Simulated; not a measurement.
Results of a calculation; reference values are marked as such.
Species: Po XLVI. Configuration: [Kr] 4d3. Level of theory: scalar-relativistic Kohn-Sham, r2SCAN, spin-polarised, spherical densities, finite nucleus; open shells are filled with parallel spins first (spin-orbit coupling, left out, can overturn this in heavy ions); meta-GGA in the generalised Kohn-Sham scheme; Fermi nuclear charge, rms radius 5.5628 fm (a radial shooting solver on a logarithmic mesh with Libxc functionals).

Normalised radial functions P(r) = r R(r), r in bohr:

| r | 3d up | 4p down | 4d up |
|---|---|---|---|
| 0.001384 | 0.0002 | 0.0146 | 0.0001 |
| 0.00156 | 0.0002 | 0.0178 | 0.0001 |
| 0.001759 | 0.0003 | 0.0216 | 0.0002 |
| 0.001983 | 0.0004 | 0.0263 | 0.0003 |
| 0.002218 | 0.0006 | 0.0315 | 0.0004 |
| 0.002501 | 0.0008 | 0.0382 | 0.0005 |
| 0.00282 | 0.0011 | 0.0464 | 0.0007 |
| 0.003179 | 0.0015 | 0.0562 | 0.0010 |
| 0.003585 | 0.0021 | 0.0680 | 0.0013 |
| 0.004042 | 0.0028 | 0.0822 | 0.0018 |
| 0.004557 | 0.0039 | 0.0991 | 0.0025 |
| 0.005138 | 0.0054 | 0.1193 | 0.0035 |
| 0.005793 | 0.0074 | 0.1433 | 0.0048 |
| 0.006531 | 0.0101 | 0.1716 | 0.0065 |
| 0.007364 | 0.0139 | 0.2047 | 0.0089 |
| 0.008303 | 0.0190 | 0.2432 | 0.0122 |
| 0.009362 | 0.0259 | 0.2876 | 0.0167 |
| 0.01056 | 0.0353 | 0.3382 | 0.0227 |
| 0.0119 | 0.0479 | 0.3949 | 0.0308 |
| 0.01342 | 0.0647 | 0.4576 | 0.0416 |
| 0.01513 | 0.0871 | 0.5255 | 0.0560 |
| 0.01706 | 0.1167 | 0.5969 | 0.0749 |
| 0.01923 | 0.1555 | 0.6695 | 0.0997 |
| 0.02169 | 0.2059 | 0.7398 | 0.1317 |
| 0.02445 | 0.2706 | 0.8027 | 0.1727 |
| 0.02735 | 0.3466 | 0.8493 | 0.2206 |
| 0.03083 | 0.4478 | 0.8791 | 0.2839 |
| 0.03477 | 0.5726 | 0.8793 | 0.3611 |
| 0.0392 | 0.7235 | 0.8407 | 0.4533 |
| 0.0442 | 0.9021 | 0.7542 | 0.5604 |
| 0.04983 | 1.1084 | 0.6127 | 0.6809 |
| 0.05618 | 1.3396 | 0.4129 | 0.8108 |
| 0.06335 | 1.5896 | 0.1576 | 0.9431 |
| 0.07142 | 1.8482 | -0.1421 | 1.0674 |
| 0.08053 | 2.1007 | -0.4652 | 1.1690 |
| 0.0908 | 2.3284 | -0.7796 | 1.2298 |
| 0.1024 | 2.5101 | -1.0440 | 1.2297 |
| 0.1154 | 2.6233 | -1.2120 | 1.1480 |
| 0.1301 | 2.6482 | -1.2393 | 0.9679 |
| 0.1467 | 2.5723 | -1.0936 | 0.6809 |
| 0.1654 | 2.3941 | -0.7649 | 0.2924 |
| 0.1865 | 2.1249 | -0.2747 | -0.1753 |
| 0.2103 | 1.7889 | 0.3218 | -0.6823 |
| 0.2371 | 1.4201 | 0.9418 | -1.1732 |
| 0.2674 | 1.0560 | 1.4862 | -1.5834 |
| 0.3015 | 0.7317 | 1.8627 | -1.8548 |
| 0.3372 | 0.4833 | 2.0101 | -1.9468 |
| 0.3802 | 0.2837 | 1.9405 | -1.8648 |
| 0.4286 | 0.1503 | 1.6756 | -1.6240 |
| 0.4833 | 0.0710 | 1.2952 | -1.2826 |
| 0.5449 | 0.0295 | 0.8925 | -0.9132 |
| 0.6144 | 0.0106 | 0.5440 | -0.5814 |
| 0.6927 | 0.0032 | 0.2903 | -0.3274 |
| 0.781 | 0.0008 | 0.1339 | -0.1610 |
| 0.8806 | 0.0002 | 0.0525 | -0.0681 |
| 0.9929 | 0.0000 | 0.0172 | -0.0243 |
| 1.119 | 0.0000 | 0.0046 | -0.0072 |

3d up: eigenvalue -4829.1 eV, 0 radial nodes, <r> = 0.152 bohr, 90 % of the charge inside 0.235 bohr. 4p down: eigenvalue -2563.1 eV, 2 radial nodes at r = 0.0676, 0.197 bohr, <r> = 0.352 bohr, 90 % of the charge inside 0.501 bohr. 4d up: eigenvalue -2302.8 eV, 1 radial node at r = 0.179 bohr, <r> = 0.349 bohr, 90 % of the charge inside 0.508 bohr.

Time and hardware: the run behind this took 0.16 s of wall time on one thread (processor not recorded).
